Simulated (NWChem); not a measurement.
System: C4H5FO; SMILES C[C@H]1C=C(F)O1

Input file for NWChem:

```
start job
memory heap 200 mb stack 900 mb global 1100 mb
geometry units angstroms noautosym nocenter noautoz
  C     -0.116596     2.094687     0.509066
  C      0.074892     0.952826    -0.448003
  C      1.131192    -0.094227    -0.168804
  C      0.085935    -0.914788    -0.023089
  F     -0.141373    -2.167038     0.239045
  O     -0.954206    -0.094302    -0.245417
  H     -1.065840     2.615321     0.312442
  H      0.703267     2.819667     0.392245
  H     -0.114196     1.729721     1.546242
  H      0.010982     1.270378    -1.501630
  H      2.212913    -0.136664    -0.119216
end
basis spherical
  C library pcsseg-1
  F library pcsseg-1
  O library pcsseg-1
  H library pcsseg-1
end
dft
  xc kt2
  iterations 150
end
property
  shielding
end
task dft property
```

Structure relaxed at the PBE0/def2-SVP level.

GIAO values for the isolated, static molecule; σ is the absolute isotropic shielding, δ = σ(reference) − σ with the isolated reference molecule computed at the same levels (13C: tetramethylsilane, 1H: tetramethylsilane, 17O: water).

Atoms are numbered as in the input.

**Question.** What results follow from this input? (KT2/pcSseg-1, GIAO.) Quantities: δ C1 (ppm); δ C2 (ppm); δ C3 (ppm); δ C4 (ppm); δ O6 (ppm); δ H10 (ppm); δ H11 (ppm).

**Answer.** 
```
Item         Value
-----------  -----
δ C1 (ppm)    22.1
δ C2 (ppm)    75.6
δ C3 (ppm)    71.8
δ C4 (ppm)   152.5
δ O6 (ppm)   213.6
δ H10 (ppm)   4.82
δ H11 (ppm)   4.41
```
